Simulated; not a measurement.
Gas-phase electronic energies from the program, PBE0-D4/def2-TZVP geometries. CBS: MP2 limit from def2 TZ/QZ plus the TZ coupled-cluster correction, frozen cores. Functionals use def2-TZVPP. One conformer a species, not always the lowest.

`C=CBC[SiH3]` + `F[SiH2]O[SiH2]F` → `F[SiH2]BC[SiH3]` + `C=CO[SiH2]F`  (redistribution)

CCSD(T)/CBS gives +241.4 kJ/mol.

Task: Another level gave +238.2 kJ/mol. Which?
A. PBE/def2-TZVPP
B. r2SCAN-D4/def2-TZVPP
C. B2PLYP/def2-TZVPP
D. MP2/def2-TZVPP

Result: C. B2PLYP 238.2, r2SCAN-D4 227.4, MP2/def2-TZVPP 250.6, PBE 203.8 kJ/mol.

Largest T1 diagnostic among the species: 0.012.

In def2-TZVPP, CCSD(T) changes the Hartree–Fock value by −17.9 kJ/mol (the triples alone add −2.8 kJ/mol) and MP2 changes it by −5.9 kJ/mol. From PBE to PBE0 (25 % exact exchange), in def2-TZVPP and without D4, ΔE moves by +13.4 kJ/mol.

CCSD(T)/CBS has its own doubt, a few kJ/mol and more with outer-core shells, so smaller differences from it don't rank the levels.

Wall times of runs on species here (9 to 14 atoms): PBE0-D4/def2-TZVPP single point (4 runs), 2.2 to 3.9 s each; CCSD(T)/def2-TZVPP single point (4 runs), 1.8 to 3.9 min each. They ran on 4 threads of Arm Neoverse V1 (where recorded). Some hosts were shared, and the program was a development build.
